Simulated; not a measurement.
NO$_{2}$, charge -1, singlet, at a GFN2-xTB geometry (a state made from the parent by changing its charge) (a gas-phase anion, which may not be bound at this level). Base run: the program with CAM-B3LYP/3-21G.

Here is a job for the program.
Input:
```yaml
crystal:
  periodic: [false, false, false]
  atoms:
    - {symbol: O, position_ang: [1.08426907, -0.21140789, -0.00015868]}
    - {symbol: N, position_ang: [0.00420718, 0.46024537, 0.01152242]}
    - {symbol: O, position_ang: [-1.08795035, -0.19130681, -0.00992344]}
basis:
  gaussian:
    orbitals: 3-21G.json
hamiltonian:
  xc: cam_b3lyp
total_charge: -1
```
The basis file holds 3-21G in the JSON format of the Basis Set Exchange.

Each row names what was changed in the base input (with any setting that the change needs).

```json
[
 {"change": "base", "ΔE vs base (mEh)": "0.000"},
 {"change": "lower_state_search = full", "ΔE vs base (mEh)": "0.000"},
 {"change": "nuclear_model = gaussian", "ΔE vs base (mEh)": "0.025"},
 {"change": "forces = on", "ΔE vs base (mEh)": "0.000"},
 {"change": "fitting.mean_field = def2-universal-JKFIT", "ΔE vs base (mEh)": "-0.040"},
 {"change": "fitting.mean_field = cc-pVTZ-JKFIT", "ΔE vs base (mEh)": "-0.264"},
 {"change": "final_grid = 14, 28, 59", "ΔE vs base (mEh)": "0.000"},
 {"change": "accuracy = high", "ΔE vs base (mEh)": "-0.001"},
 {"change": "final_grid = 10, 20, 41", "ΔE vs base (mEh)": "0.000"},
 {"change": "point_charge = charge:0.5 position_ang:-1.8194, -2.4984, -2.6882", "ΔE vs base (mEh)": "-64.146"},
 {"change": "lower_state_search = off", "ΔE vs base (mEh)": "0.000"}
]
```

A gas-phase anion may not be bound at this level; its values then depend on the basis.
